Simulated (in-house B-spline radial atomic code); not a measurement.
**Response and correlation of Lr67+**

Closed shell [Ar] 3d10 4s2 4p6. Computed with an all-electron radial atomic-structure program (B-spline basis): Dirac-Hartree-Fock, relativistic RPA (time-dependent Dirac-Hartree-Fock) for the response and second-order many-body perturbation theory for correlation, no-pair Dirac-Coulomb Hamiltonian, finite nucleus.

Command:
```bash
python run_mb.py task.json out
```
Settings (nuclear radius in fm, box in bohr, cutoff in hartree):
```
basis_form          2
Z                   103
core_configuration  [Ar] 3d10 4s2 4p6
rms_radius          5.94651
mass_number         266
speed_of_light      137.036
box_radius          1.539
lmax                7
intervals           54
virtual_cutoff      265225.0
```

Cost of the run: 22 s on 1 thread of AMD EPYC 7571 (shared host).

```csv
"multipole (bohr³, bohr⁵, bohr⁷)",uncoupled,coupled RPA
dipole,0.0095964,0.0089338
quadrupole,0.00036877,?
octupole,4.5444e-05,5.2163e-05
```

Task: What is the coupled quadrupole polarisability?

Result: 0.00038043 atomic units, +3 % against the uncoupled value.

Task: Which subshells carry the dipole polarisability?

Result: 4p3/2 82.2 %, 4p1/2 14.7 %, 3d5/2 1.3 %.

Task: What does the dipole shielding factor come to?

Result: The dipole shielding factor is 0.350, against the exact N/Z = 36/103 = 0.350 of the non-relativistic theorem.

Dipole polarisability at imaginary frequency:

| u (Eh) | α(iu) (bohr³) |
| --- | --- |
| 0 | 0.008934 |
| 28 | 0.00322 |
| 84.1 | 0.001002 |
| 168 | 0.0004517 |
| 280 | 0.0002286 |
| 561 | 7.637e-05 |
| 1120 | 2.247e-05 |
| 2800 | 4.001e-06 |

Task: What dispersion coefficients follow for two such ions (the dispersion part alone)?

Result: C6 = (3/π)∫α(iu)²du = 0.001265 hartree·bohr⁶ and C8 = 0.0003784 hartree·bohr⁸.

Lowest J = 1 odd-parity excitations:

```tsv
energy (eV)	oscillator strength	leading channel	weight
267.66	0.0373	4p3/2 → d3/2	0.985
412.18	1.35	4p3/2 → d5/2	0.978
868.33	1.73	4p1/2 → d3/2	0.998
1624.3	0.846	4p3/2 → s1/2	1.0
2112.3	0.0877	4p3/2 → d3/2	0.992
2165.2	1.07	4p3/2 → d5/2	0.985
2199.8	0.0807	4p1/2 → s1/2	0.987
2503.7	0.245	4s1/2 → p1/2	0.996
```

Second-order correlation energy by the highest angular momentum of the excited pair (hartree): s -0.04553, p -0.2839, d -0.8046, f -0.8366, g -0.2626, h -0.1089, i -0.04861, k -0.02431.

Task: What is the second-order correlation energy at the partial-wave limit?

Result: The listed waves sum to -2.4149 hartree; extrapolating the increments as (l + 1/2)⁻⁴ gives -2.4646 hartree, -1.86 eV per electron.
